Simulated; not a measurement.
Reactions of Cl$_{2}$H$_{2}$O$_{2}$Si (`O[Si](O)(Cl)Cl`).

Calculated with an electronic-structure code (gas phase, PBE0-D4/def2-TZVP geometries, no zero-point term in ΔE). CBS: MP2 limit from def2 TZ/QZ plus the TZ coupled-cluster correction, frozen cores. This one scheme is used for every species, atoms too. No spin–orbit coupling; open shells (•) take unrestricted orbitals. Each species was taken in one conformer, which may not be the lowest.

```json
{"reaction": "`O[Si](O)(Cl)Cl` → H• + `[O][Si](O)(Cl)Cl`•", "MP2/CBS(def2) (kcal/mol)": "136.0", "CCSD(T)/CBS(def2) (kcal/mol)": "130.9"}
{"reaction": "`O[Si](O)(Cl)Cl` + CH₃OH → `CO[Si](O)(Cl)Cl` + H₂O", "MP2/CBS(def2) (kcal/mol)": "-2.5", "CCSD(T)/CBS(def2) (kcal/mol)": "-2.1"}
{"reaction": "`O[Si](O)(Cl)Cl` → Cl₂ + `O[Si]O`", "MP2/CBS(def2) (kcal/mol)": "130.4", "CCSD(T)/CBS(def2) (kcal/mol)": "123.0"}
{"reaction": "`O[Si](O)(Cl)Cl` + HCl → `O[Si](Cl)(Cl)Cl` + H₂O", "MP2/CBS(def2) (kcal/mol)": "2.2", "CCSD(T)/CBS(def2) (kcal/mol)": "3.6"}
{"reaction": "`O[Si](O)(Cl)Cl` + `O[SiH](Cl)C1=CN1` → `O[SiH](Cl)[Si](O)(Cl)Cl` + `OC1=CN1`", "MP2/CBS(def2) (kcal/mol)": "54.9", "CCSD(T)/CBS(def2) (kcal/mol)": "52.4"}
{"reaction": "`O[Si](O)(Cl)Cl` + NH₃ → `N[Si](O)(Cl)Cl` + H₂O", "MP2/CBS(def2) (kcal/mol)": "9.0", "CCSD(T)/CBS(def2) (kcal/mol)": "9.3"}
{"reaction": "`O[Si](O)(Cl)Cl` + `[SiH3]Cl` → `O[Si](O)(Cl)[SiH2]Cl` + HCl", "MP2/CBS(def2) (kcal/mol)": "27.3", "CCSD(T)/CBS(def2) (kcal/mol)": "25.3"}
{"reaction": "`O[Si](O)(Cl)Cl` + `Cl[SiH2]Cl` → `O[Si](O)(Cl)[SiH](Cl)Cl` + HCl", "MP2/CBS(def2) (kcal/mol)": "27.4", "CCSD(T)/CBS(def2) (kcal/mol)": "25.6"}
{"reaction": "`O[Si](O)(Cl)Cl` + H–F → `O[Si](O)(F)Cl` + HCl", "MP2/CBS(def2) (kcal/mol)": "-10.4", "CCSD(T)/CBS(def2) (kcal/mol)": "-12.1"}
{"reaction": "`O[Si](O)(Cl)Cl` + `O[SiH3]` → `O[Si](Cl)(Cl)O[SiH3]` + H₂O", "MP2/CBS(def2) (kcal/mol)": "-5.9", "CCSD(T)/CBS(def2) (kcal/mol)": "-5.9"}
```

Largest T1 diagnostic: 0.015, for `O[Si]O`.

Wall-clock times of runs on species here (2 to 10 atoms): PBE0-D4/def2-TZVP vibrational analysis (14 runs), 0.8 s to 2.7 min each on 2 to 4 threads; PBE0-D4/def2-TZVP relaxation (22 runs), 0.65 s to 1.9 min each on 2 to 4 threads, plus one NVIDIA H100 GPU for 7 of the runs. They ran on various AMD EPYC and Arm Neoverse processors (where recorded). Some hosts and some GPUs were shared, and the program was a development build.
